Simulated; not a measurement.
Consider the formal exchange of groups at a C–Ge bond: `[OH][GeH2][C]1=CN1` + CH₄ → `CC1=CN1` + `[OH][GeH3]`.

Calculated with an electronic-structure code (gas phase, PBE0-D4/def2-TZVP geometries, no zero-point term in ΔE). CBS: MP2 limit from def2 TZ/QZ plus the TZ coupled-cluster correction, frozen cores. This one scheme is used for every species. Functionals use def2-TZVPP. For Ge outer-core shells are correlated without core-valence functions, which leaves a few kJ/mol of doubt a bond. Scalar relativity is left out up to krypton. Each species was taken in one conformer, which may not be the lowest.

`[OH][GeH2][C]1=CN1`:

Cartesian coordinates in Å:
```
O -0.551 -1.132 1.975
Ge 0.669 -0.117 1.173
C -0.006 0.442 -0.525
C -0.271 1.201 -1.519
N -0.370 -0.215 -1.881
H -0.603 -2.012 1.596
H 0.860 1.095 2.087
H 1.953 -0.933 0.945
H -0.324 2.153 -2.018
H -1.357 -0.483 -1.831
```

CH₄:

Z-matrix (Å, degrees):
```
C
H 1 1.090
H 1 1.090 2 109.5
H 1 1.090 2 109.5 3 -120.0
H 1 1.090 2 109.5 3 120.0
```

`CC1=CN1`:

Cartesian coordinates in Å:
```
C 0.271 1.265 0.001
C -0.102 -0.141 -0.093
C -0.529 -1.219 -0.615
N -0.348 -1.252 0.882
H -0.371 1.764 0.734
H 1.302 1.369 0.352
H 0.173 1.765 -0.963
H -0.948 -1.848 -1.377
H 0.551 -1.703 1.078
```

`[OH][GeH3]`:

Z-matrix (Å, degrees):
```
Ge
O 1 1.783
H 1 1.531 2 104.3
H 1 1.541 2 109.9 3 119.6
H 1 1.541 2 109.9 3 -119.6
H 2 0.959 1 112.7 3 180.0
```

Is it downhill or uphill in electronic energy at CCSD(T)/CBS, and by how much? (An estimate is asked.)

The calculation gave: Uphill: ΔE = +40.5 kJ/mol.

What do these levels give: PBE0-D4, ωB97M-V, B2PLYP, HF/def2-TZVPP, CCSD/def2-TZVPP, SCS-MP2/def2-QZVPP? (Best estimate.)

The calculation gave: PBE0-D4 31.3, ωB97M-V 34.9, B2PLYP 37.6, HF/def2-TZVPP 31.5, CCSD/def2-TZVPP 40.3, SCS-MP2/def2-QZVPP 41.9 kJ/mol.

Largest T1 diagnostic among the species: 0.012.

In def2-TZVPP, CCSD(T) changes the Hartree–Fock value by +11.2 kJ/mol (the triples alone add +2.4 kJ/mol) and MP2 changes it by +13.8 kJ/mol. The D4 term adds +3.3 kJ/mol with B3LYP and +2.0 kJ/mol with PBE0; it sums over pairs of atoms, weighted by their polarisabilities, and B3LYP, whose exchange is more repulsive, gets the larger term.

B3LYP here is the variant with VWN-RPA as its local correlation; programs differ in this.

Wall times of runs on species here (5 to 10 atoms): B97M-V/def2-TZVPP single point (3 runs), 1 to 20 s each; PBE0-D4/def2-TZVPP single point (4 runs), 0.25 to 11 s each; PBE0-D4/def2-TZVP vibrational analysis (3 runs), 1.7 s to 4.6 min each; CCSD(T)/def2-QZVPP single point (2 runs), 4.8 to 29 s each; MP2/def2-QZVPP single point (2 runs), 28 to 48 s each; CCSD(T)/def2-TZVPP single point (4 runs), 0.55 s to 3.6 min each. They ran on 2 to 4 threads of various Arm Neoverse and Intel Xeon processors (where recorded). Some hosts were shared, so the times are rough. The program was a development build.
